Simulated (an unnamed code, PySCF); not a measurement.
Reaction R1 + R2 → P1, each structure at its B3LYP-D3(BJ)/def2-TZVP stationary point, reached from a drawn start (curvature not checked).
R1: HCl (SMILES Cl), charge 0, multiplicity 1.
R2: NH3 (SMILES N), charge 0, multiplicity 1.
P1, ClH4N (SMILES Cl.N) (charge 0, multiplicity 1, Z-matrix in Å and degrees):
```
N
H 1 1.0137
H 1 1.0137 2 108.24
H 1 1.0137 2 108.24 3 -117.10
H 1 1.7331 2 110.67 4 -121.46
Cl 5 1.3421 2 155.60 1 180.00
```

P less R. No zero-point or thermal terms. One arrangement of each flexible species, with no search for the lowest. No counterpoise correction.

Frozen-core correlation throughout.

Programs: unnamed code; PySCF for the D3/D4 terms. Each number belongs to the level named beside it.

Problem. One of these levels gives -8.26 kcal/mol for the reaction energy. Name it.
(A) SCS-MP2/aug-cc-pV(D+d)Z
(B) CAM-B3LYP-D4/def2-TZVPPD
(C) PBE-D3(BJ)/def2-TZVPPD

Solution. A, SCS-MP2/aug-cc-pV(D+d)Z. The others give -11.46 (PBE-D3(BJ)/def2-TZVPPD), -9.50 (CAM-B3LYP-D4/def2-TZVPPD)
